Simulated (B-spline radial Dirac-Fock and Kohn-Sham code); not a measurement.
**Neutral protactinium: differential elastic cross section for electrons at 117 keV**

Method: relativistic (Dirac) partial waves in the static field of the Dirac-Fock atom with Furness-McCarthy exchange, without polarisation or absorption potentials. Computed with an atomic code on a B-spline grid.

Input of the calculation (task.json; shells as n, l, electrons):

```json
{"items": [{
  "Z": 91,
  "q": 0,
  "cfg": [[1, 0, 2], [2, 0, 2], [2, 1, 6], [3, 0, 2], [3, 1, 6], [3, 2, 10], [4, 0, 2], [4, 1, 6], [4, 2, 10], [4, 3, 14], [5, 0, 2], [5, 1, 6], [5, 2, 10], [5, 3, 2], [6, 0, 2], [6, 1, 6], [6, 2, 1], [7, 0, 2]],
  "A": 231,
  "rrms": 5.6995,
  "do": "elastic",
  "energies": [[117000.0, 0]],
  "theta": [0, 10, 20, 30, 40, 50, 60, 70, 80, 90, 100, 110, 120, 130, 140, 150, 160, 170, 180]
}]}
```

Launch: `python xray2_run.py task.json out`

| θ (°) | dσ/dΩ (a₀²/sr) | Sherman function |
| --- | --- | --- |
| 0 | 1790 | 0.000 |
| 10 | 0.276 | 0.000 |
| 20 | 0.0248 | 0.009 |
| 30 | 0.00595 | 0.031 |
| 40 | 0.00224 | 0.046 |
| 50 | 0.00112 | 0.031 |
| 60 | 0.000670 | -0.024 |
| 70 | 0.000449 | -0.108 |
| 80 | 0.000324 | -0.209 |
| 90 | 0.000246 | -0.311 |
| 100 | 0.000195 | -0.402 |
| 110 | 0.000160 | -0.470 |
| 120 | 0.000136 | -0.505 |
| 130 | 0.000119 | -0.503 |
| 140 | 0.000107 | -0.461 |
| 150 | 9.83e-05 | -0.382 |
| 160 | 9.29e-05 | -0.273 |
| 170 | 8.98e-05 | -0.142 |
| 180 | 8.88e-05 | 0.000 |

Question: What integrated cross sections go with this distribution?

Answer: The total elastic cross section is 1.04 a₀², the first transport cross section 0.00526 a₀² and the second, weighted with (3/2) sin²θ, 0.0113 a₀². The mean deflection is ⟨1 − cos θ⟩ = 0.00508, and 0.089 % of the collisions scatter beyond 90°.
